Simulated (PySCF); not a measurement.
CH₅NSi, neutral, multiplicity 1. Atoms are numbered in the order given.

```xyz
8

Si    -0.1956    -0.0583     0.6797
C      0.5798     1.3386    -0.3719
H     -0.0088     2.2571    -0.2621
H      0.6807     1.1188    -1.4399
H      1.5758     1.5742     0.0246
N     -0.3213    -1.2606    -0.5366
H     -0.0441    -1.1615    -1.5061
H     -0.6954    -2.1799    -0.3451
```

Geometry optimised at TPSSh-D3(BJ)/def2-TZVP. The values are those of a single conformer.

The numbers are results of PBE/def2-TZVPD in PySCF, not measurements.

Mulliken values depend strongly on the basis, most of all with diffuse functions as here. ESP charges are fitted to the potential on shells at 1.4 to 2.0 van der Waals radii. Atomic charges (e):

```csv
atom,IAO,meta-Löwdin,ESP fit,Mulliken
Si1,0.47,…,-0.15,-0.03
C2,-0.73,…,0.01,-0.68
H3,0.16,0.13,0.03,0.21
H4,0.14,0.11,0.01,0.20
H5,0.16,0.13,0.04,0.20
N6,-0.74,-0.61,-0.48,-0.28
H7,0.26,…,0.27,0.21
H8,0.28,…,0.27,0.16
```

Question: Complete the blanks. (Estimate from the structure and the level; the computed values follow.)

Answer: 
- Si1, meta-Löwdin: 0.37
- C2, meta-Löwdin: -0.60
- H7, meta-Löwdin: 0.22
- H8, meta-Löwdin: 0.24
